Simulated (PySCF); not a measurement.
# Ionising TeAt

r²SCAN; PySCF, scalar-relativistic core potentials, basis sets Te cc-pVDZ-PP with ECP28, At cc-pVDZ-PP with ECP60. Neutral (UKS): doublet (π ↑), Re = 2.775 Å, ωe = 185 cm⁻¹, De = 1.96 eV, HOMO -5.24 eV, LUMO -4.84 eV.

TeAt⁺ (UKS): triplet (π ↑↑), Re = 2.682 Å, ωe = 212 cm⁻¹. The energies at the minima are -530.73154 hartree for TeAt and -530.43659 for TeAt⁺.

(1) Work out the adiabatic ionisation energy, without and with harmonic zero-point energies (1 hartree = 27.2114 eV, 1 eV = 8065.5 cm⁻¹), and the change of the bond length.

These are scalar-relativistic numbers at best; spin–orbit coupling would shift them, the dissociation energy most. States were picked by a PBE0 search and need not be the measured ground states.

## Answers

(1) At r²SCAN: 0.29495 hartree = 8.026 eV between the minima; the zero-point term (212.0 − 185.0)/2 cm⁻¹ = +0.002 eV makes it 8.028 eV. Re changes by -9.3 pm against the neutral. The electron leaves a π orbital, and the shorter bond of the ion fits an antibonding orbital, or a change in how ionic the bond is.
